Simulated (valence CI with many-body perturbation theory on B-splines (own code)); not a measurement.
Results of a calculation; reference values are marked as such.
## A CI+MBPT run for Lr XCIX

Method: configuration interaction combined with many-body perturbation theory (CI+MBPT): three valence electrons over a frozen Dirac-Fock core [He], radial functions for each j: 11 s, 11 p, 9 d, 7 f, 5 g, 2 h, 1 i, with the one-electron correlation potential Σ1 (screened to all orders), the two-electron term Σ2, the three-electron term Σ3, Breit, model QED; selected single and double excitations, second order for the rest (own B-spline code, finite nucleus).

Command, and the settings that its task file holds:

```sh
python run_cv.py task.json out
```

```
atom Lr  Z=103  mass_number=266  rms_radius_fm=5.9465
core [He]
valence 2s2 2p1
avg = 1
basis = L
breit = 1
cap = 40000
capref = 1200
cscale = 1
de = 0.0
dress = 0
eps = 2e-08
h = 0.27
hh = 1
l2 = 3
lcore = 6
maxit = 60
n2 = 5
natural = 1
nlev = 60
nno = [7, 7, 6, 5, 4, 2, 1]
nroot = 26
nsp = [4, 4, 3, 2, 1, 0, 0]
pt2 = 1
qed = 1
rpa = 1
s1 = 1
s2 = 1
s3 = 1
screen = 1
tol = 2e-05
```

Problem. Roughly how long does this run take on one core of Arm Neoverse V1, and how much memory?

Solution. 110 s on 1 thread of Arm Neoverse V1 (shared host), peak memory 0.71 GiB.

Log. The first blocks belong to the next ion, which gives the ionisation energy. Fields: 2J, parity (1 odd), roots, reference size, generating configurations, candidates as configurations/state functions, variational space P, stored matrix elements, Davidson steps; e2 is the range of second-order energies in hartree. The first line gives the box (bohr), its intervals, the orbitals and the steps of their self-consistent field. Window is the range of levels sought, series limit the energy at which the first omitted orbital would enter, core excitation an estimate of the first excitation out of the core, left out the lowest levels not solved, and shifts from estimates the range by which levels moved from their first estimate, all in cm⁻¹.

```
rmax 0.9 intervals 52 orbitals 81 references ['2s2 2p', '2s 2p2', '2p3'] scf 2 t 0.5
2J=0 par=0 roots 2 ref 18 generators 2 cand 364/364 P 361/361 nnz 0 it 0
2J=0 par=0 roots 2 ref 18 generators 2 cand 21/21 P 369/369 nnz 0 it 0
   second order: generators 3 cand 13/13 e2 -0.00000 -0.00000
2J=0 par=1 roots 2 ref 16 generators 2 cand 314/314 P 304/304 nnz 0 it 0
2J=0 par=1 roots 2 ref 16 generators 2 cand 26/26 P 317/317 nnz 0 it 0
   second order: generators 4 cand 13/13 e2 -0.00000 -0.00000
2J=2 par=1 roots 2 ref 41 generators 2 cand 828/828 P 753/753 nnz 0 it 0
2J=2 par=1 roots 2 ref 41 generators 2 cand 116/116 P 816/816 nnz 0 it 0
   second order: generators 2 cand 53/53 e2 -0.00000 -0.00000
reference levels 513, estimated 410, window 263300298 1/cm; series limit 295992959, core excitation 1015263599
2J=1 par=1 roots 15 ref 48 generators 13 cand 6297/9106 P 5397/7999 nnz 5.7e+06 it 5
2J=1 par=1 roots 15 ref 48 generators 14 cand 3902/5532 P 6443/9627 nnz 8.1e+06 it 5
   second order: generators 19 cand 3899/5653 e2 -0.00001 -0.00000
2J=1 par=0 roots 17 ref 50 generators 14 cand 6261/9093 P 5315/7999 nnz 5.7e+06 it 4
2J=1 par=0 roots 17 ref 50 generators 15 cand 4169/5956 P 6447/9757 nnz 8.4e+06 it 4
   second order: generators 20 cand 3914/5556 e2 -0.00001 -0.00000
2J=3 par=1 roots 20 ref 72 generators 17 cand 12729/26743 P 4101/7999 nnz 6.1e+06 it 5
2J=3 par=1 roots 20 ref 72 generators 18 cand 10555/22456 P 8378/17965 nnz 2.6e+07 it 5
   second order: generators 24 cand 6278/12490 e2 -0.00001 -0.00000
2J=3 par=0 roots 19 ref 70 generators 14 cand 11561/23747 P 4035/7999 nnz 6.1e+06 it 4
2J=3 par=0 roots 19 ref 70 generators 15 cand 9423/19458 P 7890/16750 nnz 2.3e+07 it 5
   second order: generators 22 cand 6729/13676 e2 -0.00002 -0.00000
2J=5 par=0 roots 14 ref 66 generators 13 cand 13121/33309 P 3722/7999 nnz 6.2e+06 it 4
2J=5 par=0 roots 14 ref 66 generators 14 cand 12386/31842 P 7675/18601 nnz 2.9e+07 it 5
   second order: generators 20 cand 8433/21240 e2 -0.00002 -0.00000
2J=5 par=1 roots 11 ref 62 generators 10 cand 11878/29256 P 3754/7997 nnz 6.3e+06 it 4
2J=5 par=1 roots 11 ref 62 generators 12 cand 11146/27929 P 7429/17804 nnz 2.8e+07 it 5
   second order: generators 15 cand 7471/18122 e2 -0.00001 -0.00000
2J=7 par=1 roots 4 ref 43 generators 7 cand 9931/27310 P 3390/7998 nnz 7e+06 it 4
2J=7 par=1 roots 4 ref 43 generators 7 cand 7850/21853 P 4624/11556 nnz 1.4e+07 it 4
   second order: generators 9 cand 6616/18295 e2 -0.00003 -0.00000
2J=7 par=0 roots 5 ref 41 generators 5 cand 9923/27262 P 3364/8000 nnz 7e+06 it 4
2J=7 par=0 roots 5 ref 41 generators 5 cand 7822/21803 P 5091/12925 nnz 1.8e+07 it 4
   second order: generators 7 cand 6095/16878 e2 -0.00002 -0.00000
2J=9 par=0 roots 2 ref 23 generators 2 cand 5433/14604 P 2848/7015 nnz 6.7e+06 it 4
2J=9 par=0 roots 2 ref 23 generators 2 cand 3850/10111 P 3471/8706 nnz 1e+07 it 4
   second order: generators 3 cand 3227/8420 e2 -0.00001 -0.00001
2J=9 par=1 roots 1 ref 20 generators 1 cand 3279/8429 P 2025/4463 nnz 2.6e+06 it 4
2J=9 par=1 roots 1 ref 20 generators 1 cand 2481/6486 P 2448/5607 nnz 4.3e+06 it 4
   second order: generators 1 cand 2058/5342 e2 -0.00001 -0.00001
left out: unestimated 336844170, estimated 277233600, shifts from estimates -40 to 16
operators 0.2
```

The Davidson iterations converged.

No measured spectrum was set against this ion. As an estimate, large intervals hold to a few tenths of a per cent, small ones and those within an open d or f shell to about a per cent.

| Property | Result |
| --- | --- |
| Valence energy | -4746.711 hartree |
| Ionisation energy | 42271 eV (NIST: 42300 ± 500 eV (theoretical)) |
| Reference configurations for the orbitals | 2s2 2p, 2s 2p2, 2p3 |
| Radial orbitals | 81 |
| Box radius | 0.8514 bohr |
| Largest variational space | 18601 |
| Lowest levels | (2s^2 2p1/2) J=1/2 0, (2s 2p1/2^2) J=1/2 492, (2s^2 2p3/2) J=3/2 7246, (2s 2p1/2 2p3/2) J=3/2 [a] 7587, (2s 2p1/2 2p3/2) J=5/2 7627, (2s 2p1/2 2p3/2) J=3/2 [b] 7756, (2s 2p1/2 2p3/2) J=1/2 7759, (2p1/2^2 2p3/2) J=3/2 8253, (2s 2p3/2^2) J=5/2 14856, (2s 2p3/2^2) J=1/2 15035, (2s 2p3/2^2) J=3/2 15036, (2p1/2 2p3/2^2) J=3/2 15412, (2p1/2 2p3/2^2) J=5/2 15428, (2p1/2 2p3/2^2) J=1/2 15529 eV |

Levels are named by their leading jj configuration (3d3/2^4 stands for four electrons in 3d with j = 3/2), which in mixed levels can hold well under half, so a name can repeat and another be missing. Letters in brackets count levels of one name in rising energy.
